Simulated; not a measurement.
Effect of the nuclear size on neutral astatine, [Hg] 6p5. Calculated with a radial shooting solver on a logarithmic mesh with Libxc functionals: Dirac Kohn-Sham, LDA (Slater exchange, Perdew-Wang correlation), spin-unpolarised, spherical densities, finite nucleus; open shells fill j = l - 1/2 first; Fermi nuclear charge, rms radius 5.5391 fm. The rms radius is varied about that value; shifts are against it.

\begin{tabular}{lrrrrrrrr}
rms radius (fm) & total energy shift (eV) & density at nucleus (e/bohr^3) & 1s1/2 shift (meV) & 2s1/2 shift (meV) & 6s1/2 shift (meV) & 6p1/2 shift (meV) & 6p3/2 shift (meV) & 7s1/2 (empty) shift (meV) \\ \hline
4.6695 & -51.3 & 3.781e+06 & -20300 & -3170 & -5.92 & 0.231 & 0.452 & -0.481 \\
5.0129 & -31.6 & 3.657e+06 & -12500 & -1950 & -3.64 & 0.142 & 0.279 & -0.296 \\
5.5391 & 0 & 3.489e+06 & 0.000 & 0.000 & 0.000 & 0.000 & 0.000 & 0.000 \\
5.7884 & 15.5 & 3.417e+06 & 6140 & 961 & 1.79 & -0.070 & -0.137 & 0.146 \\
6.8906 & 88.5 & 3.147e+06 & 35000 & 5470 & 10.2 & -0.397 & -0.781 & 0.829 \\
\end{tabular}

Slopes of the eigenvalues against <r^2> in GHz/fm^2, as finite differences over the two radii next to the reference (eigenvalue slopes, not the field-shift constants of lines): 1s1/2 538000, 2s1/2 84200, 6s1/2 157, 6p1/2 -6.13, 6p3/2 -12.0, 7s1/2 (empty) 12.8.

Run times: 5 timed runs behind this needed 0.23 s of wall time each, on one thread (processor not recorded).
